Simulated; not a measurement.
Values are calculated unless marked as measured or tabulated.
V I, 23 electrons, occupied as [Ar] 3d3 4s2.

Level of theory: Dirac Kohn-Sham, LDA (Slater exchange, Perdew-Wang correlation), spin-unpolarised, spherical densities, point nucleus; open shells are shared between the two j in proportion to 2j + 1 (a radial shooting solver on a logarithmic mesh with Libxc functionals).

Energy parts (eV):
| part | energy |
|---|---|
| total | -25771.167 |
| kinetic | 26033.947 |
| electron-nucleus | -61434.209 |
| Hartree | 10803.185 |
| exchange-correlation | -1174.090 |

Orbitals (lengths in bohr, moments of r in powers of bohr; r(90%) holds 90 % of the orbital's charge):
orbital  occ.  eigenvalue (eV)      <r>   <1/r>  r(90%)
1s1/2       2        -5350.184  0.06657   22.80   0.119
2s1/2       2        -600.9331   0.3089   4.800   0.480
2p1/2       2        -507.4112   0.2726   4.744   0.449
2p3/2       4        -500.3309   0.2754   4.678   0.452
3s1/2       2         -69.8195   0.9503   1.489    1.43
3p1/2       2         -44.5123    1.012   1.364    1.56
3p3/2       4         -43.6720    1.021   1.349    1.58
3d3/2     1.2          -5.4221    1.442  0.9618    2.56
3d5/2     1.8          -5.3559    1.448  0.9580    2.58
4s1/2       2          -4.8459    3.323  0.3929    5.04

The highest occupied level is 4s1/2 at -4.846 eV. The density falls to 0.001 e/bohr^3 at r = 4.72 bohr. Summed over all electrons, <r^2> = 44.29 bohr^2, which gives a Langevin (diamagnetic) susceptibility term of -35.1 x 10^-6 cm^3/mol.

The run behind this took 0.08 s (wall time) on one thread of Arm Neoverse V2. The host was shared with other jobs, which can slow a run.
